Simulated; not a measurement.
Reactions of C$_{2}$H$_{6}$ClInO, SMILES `C[O][In]([CH3])[Cl]`.

Isolated molecules relaxed with PBE0-D4/def2-TZVP; ΔE leaves out vibrations. CBS: MP2 limit from def2 TZ/QZ plus the TZ coupled-cluster correction, frozen cores. This one scheme is used for every species. Functionals use def2-TZVPP. Open shells (•) are unrestricted, without spin–orbit coupling. def2 core potentials past Kr. For Br, Ga, In, Se outer-core shells are correlated without core-valence functions, which leaves a few kJ/mol of doubt a bond. Scalar relativity is left out up to krypton. Each species was taken in one conformer, which may not be the lowest.

```tsv
reaction	CCSD(T)/CBS(def2) (kJ/mol)
`C[O][In]([CH3])[Cl]` + NH₃ → `C[O][In]([CH3])[NH2]` + HCl	119
`C[O][In]([CH3])[Cl]` + H₂ → `C[O][InH][Cl]` + CH₄	?
`C[O][In]([CH3])[Cl]` + `OBCF` → `C[O][InH][CH3]` + `OBC(F)Cl`	?
`C[O][In]([CH3])[Cl]` + H₂S → `[CH3][In]([SH])[Cl]` + CH₃OH	-61
`C[O][In]([CH3])[Cl]` + HBr → `C[O][In]([Cl])[Br]` + CH₄	-132
`C[O][In]([CH3])[Cl]` → `[CH3][In][Cl]`• + `C[O]`•	342
`C[O][In]([CH3])[Cl]` + `[OH][GaH][SeH]` → `C[O][GaH][SeH]` + `C[O][InH][Cl]`	97
`C[O][In]([CH3])[Cl]` + CH₃NH₂ → `C[NH][In]([CH3])[Cl]` + CH₃OH	19
`C[O][In]([CH3])[Cl]` + `CCC` → `C[O][In]([CH3])[CH](C)C` + HCl	160
`C[O][In]([CH3])[Cl]` + H₂Se → `[CH3][In]([Cl])[SeH]` + CH₃OH	?
```

Fill in the missing values. (An estimate is asked.)

Computed: `C[O][In]([CH3])[Cl]` + H₂ → `C[O][InH][Cl]` + CH₄: -31.1 kJ/mol; `C[O][In]([CH3])[Cl]` + `OBCF` → `C[O][InH][CH3]` + `OBC(F)Cl`: +180.2 kJ/mol; `C[O][In]([CH3])[Cl]` + H₂Se → `[CH3][In]([Cl])[SeH]` + CH₃OH: -83.0 kJ/mol.

Largest T1 diagnostic: 0.019, for `C[O]`•.

Wall-clock times of runs on species here (2 to 20 atoms): PBE0-D4/def2-TZVPP single point (25 runs), 0.05 to 8 s each on 2 to 4 threads, plus one NVIDIA H100 GPU for 3 of the runs; PBE0-D4/def2-TZVP vibrational analysis (22 runs), 0.15 s to 2.7 min each on 2 to 4 threads, plus one NVIDIA H100 GPU for 2 of the runs. They ran on various AMD EPYC and Arm Neoverse processors (where recorded). Some hosts and some GPUs were shared with other jobs. The program was a development build.
